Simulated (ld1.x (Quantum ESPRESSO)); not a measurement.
aluminium (Al): ultrasoft pseudisation with LDA (PZ), scalar-relativistic reference atom.

ld1.x (Quantum ESPRESSO) 7.5 input, shortened:

```
&input
   title='Al', zed=13., rel=1, dft='PZ', iswitch=3,
   config='[Ne] 3s1 3p0'
 /
 &inputp
   pseudotype=3, tm=.true., lloc=-1, rcloc=1.45,
   nlcc=.false.,
   which_augfun='PSQ', rmatch_augfun=0.95
 /
4
3S  1  0   1.00   0.00  1.10  1.50  0.0
3S  1  0   0.00  -1.30  1.10  1.50  0.0
3P  2  1   0.00   0.00  1.80  2.30  0.0
3P  2  1   0.00   1.90  1.80  2.30  0.0
 &test
   configts(1)='3s1 3p0'
 /
```

All-electron outer shells of the reference configuration (LDA (PZ), scalar-relativistic, ld1.x):

```
shell  level (eV)  outermost node (bohr)  outermost maximum (bohr)
   3s      -23.94                   0.79                      1.91
   3p      -17.39                   0.80                      2.19
```

(1) Does this generation succeed?

Results:

(1) No. ld1.x (Quantum ESPRESSO) 7.5 stopped with "chargeps: negative rho": the pseudo-density turned negative during the self-consistent test, most likely because a state had been found with a wrong node count and its wave set to zero before. Before that it printed "Warning: n=1, l=0 expected 0 nodes, found 1".

The run behind this lasted 0.31 s of wall time on one thread (processor not recorded).
